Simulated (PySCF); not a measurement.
Trends in electronic spectra. Theory: TDDFT CAM-B3LYP/def2-SVPD, vertical, gas phase, core orbitals frozen in the response (PySCF 2.14.0, density-fitted response routines). Geometries: PBE0-D3(BJ)/def2-SVP; one conformer of each isolated species. Triplets are in the Tamm–Dancoff approximation. Atoms past krypton carry core potentials; spin–orbit coupling is left out.

Question: Rank by computed S1–T1 gap, highest first.
A. `C=CPC`
B. `[NH]=[Mo](=[NH])([NH2])[NH2]`
C. `C/C=C/C[SiH2][SiH2]NC`
D. `CC/C=C\[SiH2]N[SiH2]C`
E. `C[N+]1(C)CC[CH2][GaH2-]1`
F. `[CH3][Be][F]`
G. `CC[C@@H]1C[C@H]1[GaH2-][NH3+]`
H. `C=CO[SiH2]N`

Answer: H (2.17 eV), D (1.95 eV), A (1.70 eV), C (1.39 eV), B (0.73 eV), F (0.56 eV), E (0.34 eV), G (0.13 eV).

```tsv
SMILES	S1−T1 (eV)	S1 (eV)	T1 (eV)	S1 mainly	T1 mainly	f(S1)
C=CO[SiH2]N	2.17	6.43	4.27	H→L (89%)	H→L+1 (36%)	0.076
CC/C=C\[SiH2]N[SiH2]C	1.95	6.06	4.10	H→L (73%)	H-1→L (60%)	0.024
C=CPC	1.70	5.67	3.97	H→L (94%)	H→L (66%)	0.209
C/C=C/C[SiH2][SiH2]NC	1.39	5.50	4.12	H→L (73%)	H-1→L+1 (37%)	0.001
[NH]=[Mo](=[NH])([NH2])[NH2]	0.73	4.51	3.78	H→L (88%)	H→L (72%)	0.005
[CH3][Be][F]	0.56	7.83	7.27	H→L (97%)	H→L (95%)	0.124
C[N+]1(C)CC[CH2][GaH2-]1	0.34	6.38	6.03	H→L+1 (49%)	H→L+1 (61%)	0.022
CC[C@@H]1C[C@H]1[GaH2-][NH3+]	0.13	5.92	5.79	H→L (90%)	H→L (84%)	0.015
```

H and L stand for HOMO and LUMO. For `C=CO[SiH2]N`, `CC/C=C\[SiH2]N[SiH2]C` and `C/C=C/C[SiH2][SiH2]NC` the leading configurations of S1 and T1 differ. Singlets come from full response and triplets from the Tamm–Dancoff approximation.

Timing: 8 timed runs behind this (TDDFT CAM-B3LYP/def2-SVPD; inputs of 6 to 23 atoms) took 3.1 s to 26 min of wall time each (median 2.7 min), on one thread of various AMD EPYC, Arm Neoverse and Intel Xeon processors (where recorded). Some hosts were shared with other jobs.
